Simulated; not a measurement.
Reactions of C3H5FSe, SMILES `CC=C(F)[SeH]`.

Calculated with an electronic-structure code (gas phase, PBE0-D4/def2-TZVP geometries, no zero-point term in ΔE). CCSD(T)/CBS is the MP2 limit (def2-TZVPP, def2-QZVPP) plus CCSD(T) − MP2 in def2-TZVPP, frozen cores. This one scheme is used for every species. Double bonds are as drawn, so ΔE can hold a change between cis and trans. DFT in def2-TZVPP. Elements past krypton have def2 core potentials. For Ge, Se, Te outer-core shells are correlated without core-valence functions, which leaves a few kJ/mol of doubt a bond. Scalar relativity is left out up to krypton. One conformer a species, not always the lowest.

```csv
reaction,B2PLYP (eV),ωB97X-V (eV),HF/CBS(def2) (eV),ωB97M-V (eV),CCSD(T)/CBS(def2) (eV)
`C/C=C(\F)[SeH]` + H₂Se → `[SeH][SeH]` + `C/C=C\F`,-0.48,-0.44,-0.62,-0.46,-0.44
`C/C=C(\F)[SeH]` + H₂Te → `F/C([SeH])=C\[TeH]` + CH₄,-0.07,0.00,0.12,-0.02,-0.10
`C/C=C(\F)[SeH]` + `[F][AlH2]` → `[F][AlH][SeH]` + `C/C=C\F`,-1.73,-1.69,-1.88,-1.72,-1.76
`C/C=C(\F)[SeH]` + CH₄ → `C/C=C(/C)F` + H₂Se,-0.17,-0.21,-0.33,-0.20,-0.19
`C/C=C(\F)[SeH]` + `N[SiH3]` → `CN[SiH3]` + `C=C(F)[SeH]`,0.52,0.51,0.48,0.52,0.54
`C/C=C(\F)[SeH]` + `[Cl][GeH3]` → `[Cl][GeH2][SeH]` + `C/C=C\F`,-1.03,-1.00,-1.15,-1.02,-1.04
`C/C=C(\F)[SeH]` + CH₃OH → `C/C=C(\F)OC` + H₂Se,-0.09,-0.15,-0.24,-0.13,-0.04
`C/C=C(\F)[SeH]` + `C=CCN` → `C=CC(N)[SeH]` + `C/C=C\F`,-0.14,-0.13,-0.13,-0.14,-0.18
`C/C=C(\F)[SeH]` + `[AlH2][CH2]Cl` → `Cl[CH2][AlH][SeH]` + `C/C=C\F`,-1.83,-1.79,-1.90,-1.83,-1.89
`C/C=C(\F)[SeH]` + `NCBO` → `NCB(O)[SeH]` + `C/C=C\F`,-0.88,-0.85,-0.99,-0.86,-0.91
```

Largest T1 diagnostic: 0.012, for `[F][AlH2]`.

Wall times of runs on species here (3 to 13 atoms): PBE0-D4/def2-TZVPP single point (23 runs), 0.25 to 5.5 s each; wB97M-V/def2-TZVPP single point (23 runs), 0.9 to 17 s each; PBE0-D4/def2-TZVP relaxation (23 runs), 0.85 s to 1.7 min each; PBE0-D4/def2-TZVP vibrational analysis (17 runs), 1.5 s to 3.2 min each. They ran on 2 to 4 threads of various AMD EPYC, Arm Neoverse and Intel Xeon processors (where recorded). Some hosts were shared, so the times are rough. The program was a development build.
